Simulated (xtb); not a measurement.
Relaxation of Cl2H4OSi2 (intended: SMILES O[Si]([SiH3])(Cl)Cl; torsions set: H6-O1-Si2-Cl4 = 180 deg, Cl4-Si2-Si3-H7 = -60 deg). Method: GFN2-xTB as run in xtb 6.7.1.

```bash
xtb start.xyz --gfn 2 --chrg 0 --uhf 0 --ohess vtight --cycles 600 --iterations 500
```

```xyz
9

O     -1.137289    -1.565830    -0.732629
Si    -0.926618     0.028351    -0.132450
Si     1.190978     0.309927     0.519421
Cl    -2.203684     0.340747     1.497442
Cl    -1.374725     1.406273    -1.643312
H     -0.506010    -1.633746    -1.492590
H      1.365661     1.678642     1.027089
H      2.086052     0.090572    -0.626209
H      1.505705    -0.655091     1.583210
```

Output:

```
   -------------------------------------------------
          |                Calculation Setup                |
           -------------------------------------------------

          program call               : xtb start.xyz --gfn 2 --chrg 0 --uhf 0 --ohess vtight --cycles 600 --iterations 500
          coordinate file            : start.xyz


           -------------------------------------------------
          |                 G F N 2 - x T B                 |
           -------------------------------------------------

        Reference                      10.1021/acs.jctc.8b01176
      * Hamiltonian:
        H0-scaling (s, p, d)           1.850000    2.230000    2.230000
        zeta-weighting                 0.500000
      * Dispersion:
        s8                             2.700000
        a1                             0.520000
        a2                             5.000000
        s9                             5.000000
      * Repulsion:
        kExp                           1.500000    1.000000
        rExp                           1.000000
      * Coulomb:
        alpha                          2.000000
        third order                    shell-resolved
        anisotropic                    true
        a3                             3.000000
        a5                             4.000000
        cn-shift                       1.200000
        cn-exp                         4.000000
        max-rad                        5.000000


          ...................................................
          :                      SETUP                      :
          :.................................................:
          :  # basis functions                  48          :
          :  # atomic orbitals                  44          :
          :  # shells                           18          :
          :  # electrons                        32          :
          :  max. iterations                   500          :
          :  Hamiltonian                  GFN2-xTB          :
          :  restarted?                      false          :
          :  GBSA solvation                  false          :
          :  PC potential                    false          :
          :  electronic temp.          300.0000000     K    :
          :  accuracy                    1.0000000          :
          :  -> integral cutoff          0.2500000E+02      :
          :  -> integral neglect         0.1000000E-07      :
          :  -> SCF convergence          0.1000000E-05 Eh   :
          :  -> wf. convergence          0.1000000E-03 e    :
          :  Broyden damping             0.4000000          :
          :  net charge                          0          :
          :  unpaired electrons                  0          :
          ...................................................

 iter      E             dE          RMSdq      gap      omega  full diag
   1    -18.7156834 -0.187157E+02  0.693E+00    5.16       0.0  T
   2    -18.8233726 -0.107689E+00  0.409E+00    4.50       1.0  T
   3    -18.8309905 -0.761790E-02  0.203E+00    4.55       1.0  T
   4    -18.8260104  0.498010E-02  0.204E+00    4.60       1.0  T
   5    -18.8379475 -0.119371E-01  0.112E+00    4.63       1.0  T
   6    -18.8413757 -0.342816E-02  0.254E-01    4.64       1.0  T
   7    -18.8413792 -0.353012E-05  0.120E-01    4.62       1.0  T
   8    -18.8414288 -0.495955E-04  0.733E-02    4.62       1.0  T
   9    -18.8414116  0.172455E-04  0.707E-02    4.61       1.0  T
  10    -18.8414396 -0.280386E-04  0.146E-02    4.62       2.3  T
  11    -18.8414402 -0.566900E-06  0.529E-03    4.62       6.3  T
  12    -18.8414402 -0.661610E-07  0.273E-03    4.62      12.2  T
  13    -18.8414402 -0.169857E-07  0.115E-03    4.62      29.1  T
  14    -18.8414402 -0.370050E-08  0.437E-04    4.62      76.3  T
  15    -18.8414402 -0.235545E-09  0.240E-04    4.62     139.0  T

   *** convergence criteria satisfied after 15 iterations ***

         #    Occupation            Energy/Eh            Energy/eV
      -------------------------------------------------------------
         1        2.0000           -1.0638163             -28.9479
       ...           ...                  ...                  ...
        10        2.0000           -0.4528289             -12.3221
        11        2.0000           -0.4500777             -12.2472
        12        2.0000           -0.4482979             -12.1988
        13        2.0000           -0.4411021             -12.0030
        14        2.0000           -0.4378327             -11.9140
        15        2.0000           -0.4329431             -11.7810
        16        2.0000           -0.3966090             -10.7923 (HOMO)
        17                         -0.2269407              -6.1754 (LUMO)
        18                         -0.2256909              -6.1414
        19                         -0.2058737              -5.6021
        20                         -0.1761679              -4.7938
[...]
     6   1 H    0.897 --     1 O    0.866
     7   1 H    0.992 --     3 Si   0.904
     8   1 H    0.994 --     3 Si   0.903
     9   1 H    0.994 --     3 Si   0.903
 ---------------------------------------------------------------------------

Topologies differ in total number of bonds
Writing topology from bond orders to xtbtopo.mol

molecular dipole:
                 x           y           z       tot (Debye)
 q only:        1.002      -0.522       0.113
   full:        0.293      -0.543      -0.143       1.609
molecular quadrupole (traceless):
                xx          xy          yy          xz          yz          zz
 q only:       -1.526       5.000       1.963       2.923       4.237      -0.438
  q+dip:       -1.332       4.731       1.927       2.919       4.197      -0.595
   full:       -1.092       5.047       1.718       3.218       4.278      -0.626

           -------------------------------------------------
          |                Geometry Summary                 |
           -------------------------------------------------

      molecular mass/u    :      147.1080405
   center of mass at/Å    :       -0.8449614       0.3037720      -0.1557690
  moments of inertia/u·Å² :        0.2678133E+03   0.3251487E+03   0.4356038E+03
Molecule has no symmetry elements
It seems to be the C1 point group
rotational constants/cm⁻¹ :        0.6294547E-01   0.5184591E-01   0.3869946E-01

 * 8 selected distances

     #   Z          #   Z                                           value/Å
     1   8 O        2  14 Si                                      1.6214078
     2  14 Si       3  14 Si                                      2.3060851 (max)
     2  14 Si       4  17 Cl                                      2.0403944
     2  14 Si       5  17 Cl                                      2.0403969
     1   8 O        6   1 H                                       0.9571987 (min)
     3  14 Si       7   1 H                                       1.4659886
     3  14 Si       8   1 H                                       1.4641269
     3  14 Si       9   1 H                                       1.4647136

 * 5 distinct bonds (by element types)

   Z      Z             #   av. dist./Å        max./Å        min./Å
   1 H    8 O           1     0.9571987     0.9571987     0.9571987
   1 H   14 Si          3     1.4649430     1.4659886     1.4641269
   8 O   14 Si          1     1.6214078     1.6214078     1.6214078
  14 Si  14 Si          1     2.3060851     2.3060851     2.3060851
  14 Si  17 Cl          2     2.0403956     2.0403969     2.0403944

           -------------------------------------------------
          |               Frequency Printout                |
           -------------------------------------------------
 projected vibrational frequencies (cm⁻¹)
eigval :        0.00     0.00     0.00     0.00     0.00     0.00
eigval :       23.02    86.37   107.92   157.29   191.95   215.82
eigval :      291.60   361.83   455.70   483.38   488.26   540.04
eigval :      770.86   776.80   779.88   783.34   892.52  2246.86
eigval :     2255.62  2260.72  3588.82
 reduced masses (amu)
   1: 28.83   2: 29.27   3: 31.42   4: 29.41   5: 29.78   6: 25.98   7:  1.64   8: 28.36
   9: 24.50  10: 30.78  11: 17.12  12: 21.86  13:  7.89  14: 29.94  15: 22.22  16:  5.17
  17: 11.46  18: 26.66  19:  4.89  20:  2.95  21:  2.08  22:  2.47  23: 19.21  24:  1.82
  25:  1.82  26:  1.94  27:  1.88
 IR intensities (km·mol⁻¹)
   1:  0.05   2:  0.09   3:  0.08   4:  0.05   5:  0.13   6:  0.32   7:  0.02   8:  2.57
   9:  1.53  10:  6.70  11:  0.02  12: 45.87  13:117.75  14:  9.67  15:123.31  16: 27.89
  17:  6.65  18: 48.76  19:120.81  20:694.48  21:177.15  22:224.70  23:107.07  24:215.05
  25:241.93  26:275.32  27: 14.66
 Raman intensities (Ä⁴*amu⁻¹)
   1:  0.00   2:  0.00   3:  0.00   4:  0.00   5:  0.00   6:  0.00   7:  0.00   8:  0.00
   9:  0.00  10:  0.00  11:  0.00  12:  0.00  13:  0.00  14:  0.00  15:  0.00  16:  0.00
  17:  0.00  18:  0.00  19:  0.00  20:  0.00  21:  0.00  22:  0.00  23:  0.00  24:  0.00
  25:  0.00  26:  0.00  27:  0.00
 output can be read by thermo (or use thermo option).
 writing <g98.out> molden fake output.
 recommended (thermochemical) frequency scaling factor: 1.0
           -------------------------------------------------
          |             Thermodynamic Functions             |
           -------------------------------------------------

c1  symmetry found (for desy threshold:  0.10E+00) used in thermo

          ...................................................
          :                      SETUP                      :
          :.................................................:
          :  # frequencies                          21      :
          :  # imaginary freq.                       0      :
          :  linear?                             false      :
          :  only rotor calc.                    false      :
          :  symmetry                               c1      :
          :  rotational number                       1      :
          :  scaling factor                  1.0000000      :
          :  rotor cutoff                   50.0000000 cm⁻¹ :
          :  imag. cutoff                  -20.0000000 cm⁻¹ :
          :.................................................:

    mode    ω/cm⁻¹     T·S(HO)/kcal·mol⁻¹    T·S(FR)/kcal·mol⁻¹   T·S(vib)
   ------------------------------------------------------------------------
       1     23.02    -1.89477 (  4.30%)    -1.28572 ( 95.70%)    -1.31190
       2     86.37    -1.11528 ( 89.90%)    -0.89446 ( 10.10%)    -1.09299
       3    107.92    -0.98568 ( 95.60%)    -0.82850 (  4.40%)    -0.97876
       4    157.29    -0.76987 ( 98.99%)    -0.71695 (  1.01%)    -0.76933
       5    191.95    -0.65860 ( 99.54%)    -0.65797 (  0.46%)    -0.65859
       6    215.82    -0.59448 ( 99.71%)    -0.62326 (  0.29%)    -0.59457
       7    291.60    -0.43669 ( 99.91%)    -0.53412 (  0.09%)    -0.43677
   ------------------------------------------------------------------------

   temp. (K)  partition function   enthalpy   heat capacity  entropy
                                   cal/mol     cal/K/mol   cal/K/mol   J/K/mol
 298.15  VIB   879.                 3899.652     21.935     24.496
         ROT  0.470E+06              888.752      2.981     28.938
         INT  0.413E+09             4788.404     24.916     53.433
         TR   0.173E+28             1481.254      4.968     40.850
         TOT                        6269.6583    29.8838    94.2835   394.4820

       T/K    H(0)-H(T)+PV         H(T)/Eh          T*S/Eh         G(T)/Eh
   ------------------------------------------------------------------------
    298.15    0.999134E-02    0.504484E-01    0.447971E-01    0.565125E-02
   ------------------------------------------------------------------------

         :::::::::::::::::::::::::::::::::::::::::::::::::::::
         ::                  THERMODYNAMIC                  ::
         :::::::::::::::::::::::::::::::::::::::::::::::::::::
         :: total free energy         -18.787415806803 Eh   ::
         ::.................................................::
         :: total energy              -18.793067059548 Eh   ::
         :: zero point energy           0.040457025749 Eh   ::
         :: G(RRHO) w/o ZPVE           -0.034805773004 Eh   ::
         :: G(RRHO) contrib.            0.005651252746 Eh   ::
         :::::::::::::::::::::::::::::::::::::::::::::::::::::

optimized geometry written to: xtbopt.xyz


           -------------------------------------------------
          | TOTAL ENERGY              -18.793067059548 Eh   |
          | TOTAL ENTHALPY            -18.742618697281 Eh   |
          | TOTAL FREE ENERGY         -18.787415806803 Eh   |
          | GRADIENT NORM               0.000045075224 Eh/α |
          | HOMO-LUMO GAP               4.769987082196 eV   |
           -------------------------------------------------
```

Outcome: the intended bonds are there; minimum. Bonds are judged by distance (1.2 times the sum of covalent radii, 1.32 for bridging hydrogen, 1.5 where pieces are held stiffly; atoms across a flat four-ring of two O, N, S or halogen bridges, and doubly bridged s-block atoms, are not joined).
